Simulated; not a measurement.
CH$_{5}$B$_{2}$Cl (`BB(C)Cl`) from Hartree–Fock to CCSD(T)

```
atom    x (Å)    y (Å)    z (Å)
  B1  -0.0764  -1.6182   0.2125
  B2  -0.4324  -0.0080   0.0412
  C3   0.4812   1.2142  -0.2587
 Cl4  -2.1666   0.2751   0.3149
  H5  -0.1574  -2.3765  -0.7122
  H6   0.2184  -2.0925   1.2728
  H7  -0.0276   1.9894  -0.8366
  H8   0.7377   1.6654   0.7102
  H9   1.4230   0.9511  -0.7442
```

Charge 0, multiplicity 1. The structure was optimised at the PBE0-D4/def2-TZVP level. Frozen core, restricted reference. CBS rows extrapolate triple and quadruple zeta; past MP2 they add the triple-zeta difference.

```json
{"basis": "def2-SVP", "HF (Eh)": "-549.45161", "MP2 corr.": "-0.43811", "CCSD corr.": "-0.49175", "(T)": "-0.01304", "CCSD(T) total": "-549.95640"}
{"basis": "def2-TZVPP", "HF (Eh)": "-549.70573", "MP2 corr.": "-0.56045", "CCSD corr.": "-0.61308", "(T)": "-0.02417", "CCSD(T) total": "-550.34298"}
{"basis": "def2-QZVPP", "HF (Eh)": "-549.72258", "MP2 corr.": "-0.60364", "CCSD corr.": "–", "(T)": "–", "CCSD(T) total": "–"}
{"basis": "CBS(def2)", "HF (Eh)": "-549.72490", "MP2 corr.": "-0.63564", "CCSD corr.": "-0.68827", "(T)": "as TZ", "CCSD(T) total": "-550.43734"}
```

Wall times of runs on this molecule (9 atoms): PBE0-D4/def2-SVP single point, 1.1 s; PBE0-D4/def2-TZVPP single point, 3.3 s; PBE0-D4/def2-TZVP relaxation, 60 s; PBE0-D4/def2-TZVP vibrational analysis, 2.2 min. They ran on 2 threads of Arm Neoverse V1. The hosts were shared, so the times are rough. The program was a development build.
